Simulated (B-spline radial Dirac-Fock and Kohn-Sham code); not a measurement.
**Binding energies of No⁸¹⁺ at several levels of theory**

System: the No⁸¹⁺ ion, configuration 1s2 2s2 2p6 3s2 3p6 3d3.

The density-functional columns are spherical, spin-unpolarised Dirac-Kohn-Sham results without Breit or QED terms: −ε is minus the orbital energy of the initial state and ΔSCF the difference of two total energies. The reference in the last column comes from Dirac-Fock energy differences between relaxed states, corrected for Breit and QED terms. All numbers are from a radial B-spline solver, in eV; a selection of levels is shown. For the 1s level of heavy atoms much of the gap between ΔSCF and the reference is the Breit and QED part, -1065.7 eV here; for other levels the error of the functional can be larger.

| level | LDA −ε | LDA ΔSCF | Dirac-Fock |
| --- | --- | --- | --- |
| 1s | 156523.9 | 157511.4 | 156430.3 |
| 2s | 36029.4 | 36267.7 | 36240.3 |
| 2p1/2 | 35214.1 | 35516.5 | 35327.6 |
| 2p3/2 | 28658.9 | 28889.3 | 28838.2 |
| 3s | 13829.6 | 13926.5 | 13944.2 |
| 3p1/2 | 13499.4 | 13604.2 | 13563.8 |
| 3p3/2 | 11775.4 | 11865.6 | 11855.7 |
| 3d | 11122.8 | 11226.4 | 11215.1 |

Values without a named source are computed, but for edge energies of neutral atoms, which are taken from tables.
